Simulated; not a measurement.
Problem. Coulomb parameter of the 5d shell of the tungsten ion W2+ in the model configuration [Xe] 4f14 5d3 6s1, as a second difference U = [E(n + 1) + E(n - 1) - 2 E(n)] / (1)^2 with all orbitals relaxed. "Bare": the charge of the atom changes with n. "Screened": the 6s shell takes up the change at fixed total charge, which measures U(5d,5d) + U(6s,6s) - 2 U(5d,6s). Method: Dirac Kohn-Sham, PBE, spin-unpolarised, spherical densities, finite nucleus; open shells are shared between the two j in proportion to 2j + 1; Fermi nuclear charge, rms radius 5.3658 fm; computed with a radial shooting solver on a logarithmic mesh with Libxc functionals. Estimate both.

Solution. U(bare) = 10.904 eV, U(screened by 6s) = 0.899 eV.

Time and hardware: 5 timed runs behind this took 0.16 to 0.17 s of wall time each (median 0.16 s), on one thread (processor not recorded).
